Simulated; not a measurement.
Consider the formal exchange of groups at the In–Al bond: `[AlH2][InH][Cl]` + `CNC(C)C` → `CC(C)[NH][InH][Cl]` + `[CH3][AlH2]`.

Gas-phase electronic energies from the program, PBE0-D4/def2-TZVP geometries. CCSD(T)/CBS adds triple-zeta CCSD(T) − MP2 to the extrapolated MP2 energy (def2 sets, frozen cores). This one scheme is used for every species. Functionals use def2-TZVPP. def2 core potentials past Kr. For In outer-core shells are correlated without core-valence functions, which leaves a few kJ/mol of doubt a bond. One conformer a species, not always the lowest.

CCSD(T)/CBS gives -0.49 eV.

(1) Another level gave -0.38 eV. Which?
A. ωB97X-V/def2-TZVPP
B. MP2/def2-TZVPP
C. PBE/def2-TZVPP
D. SCS-MP2/def2-TZVPP

Largest T1 diagnostic among the species: 0.014.

## Answers

(1) A. ωB97X-V -0.38, PBE -0.26, MP2/def2-TZVPP -0.55, SCS-MP2/def2-TZVPP -0.48 eV.

The D4 term adds −0.05 eV with B3LYP and −0.03 eV with PBE0; it sums over pairs of atoms, weighted by their polarisabilities, and B3LYP, whose exchange is more repulsive, gets the larger term. In def2-TZVPP, CCSD(T) changes the Hartree–Fock value by −0.23 eV (the triples alone add −0.05 eV) and MP2 changes it by −0.33 eV.

B3LYP here is the variant with VWN-RPA as its local correlation; programs differ in this.

CCSD(T)/CBS has its own doubt, a few kJ/mol and more with outer-core shells, so smaller differences from it don't rank the levels.

Wall-clock times of runs on species here (6 to 16 atoms): PBE0-D4/def2-TZVPP single point (4 runs), 1.2 to 12 s each on 2 to 4 threads, plus one NVIDIA H100 GPU for one of the runs; PBE0-D4/def2-TZVP vibrational analysis (3 runs), 36 s to 3.5 min each on 2 to 4 threads. They ran on AMD EPYC 7R13 or Intel Xeon Platinum 8375C (where recorded). Some hosts and some GPUs were shared, so the times are rough. The program was a development build.
